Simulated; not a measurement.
Molecule: C₂H₅F₂Ge, net charge 0, doublet state. It need not be the lowest isomer of its formula. 
Coordinates optimised at B3LYP-D3(BJ)/def2-TZVP:
SMILES: [CH3][Ge]([F])([F])[CH2]
```xyz
10

C      1.5610     0.1916    -1.1534
Ge     0.0220     0.0079    -0.0330
C     -1.7472     0.3414    -0.7444
F      0.0709    -1.6050     0.6303
F      0.2195     1.0312     1.3707
H      2.3883    -0.5021    -1.0794
H      1.6603     1.0007    -1.8656
H     -1.8089     1.3625    -1.1191
H     -1.9608    -0.3541    -1.5547
H     -2.4780     0.2064     0.0513
```
Charge 0, spin multiplicity 2.

Basis-set convergence of Hartree-Fock and MP2 correlation energies (hartree) with the program. Correlated levels leave the core frozen unless marked. Open shells are spin-unrestricted. Spin-orbit coupling is left out. Frozen are the shells of the preceding noble gas and the d and f shells that filled before the atom's block. Non-relativistic.

| basis | functions | E(HF) | E(corr, MP2) |
|---|---|---|---|
| cc-pVDZ | 108 | -2352.92207 | -0.72443 |
| cc-pVTZ | 233 | -2353.09761 | -0.93862 |
| cc-pVQZ | 438 | -2353.12609 | -1.01546 |

Extrapolating the two largest sets (X = 3 and 4) as X^-3: E(corr) = (64·(-1.01546) - 27·(-0.93862))/37 = -1.0715 Eh, an estimate of the basis-set limit. The largest set recovers 94.8 % of it, the smallest 67.6 %.
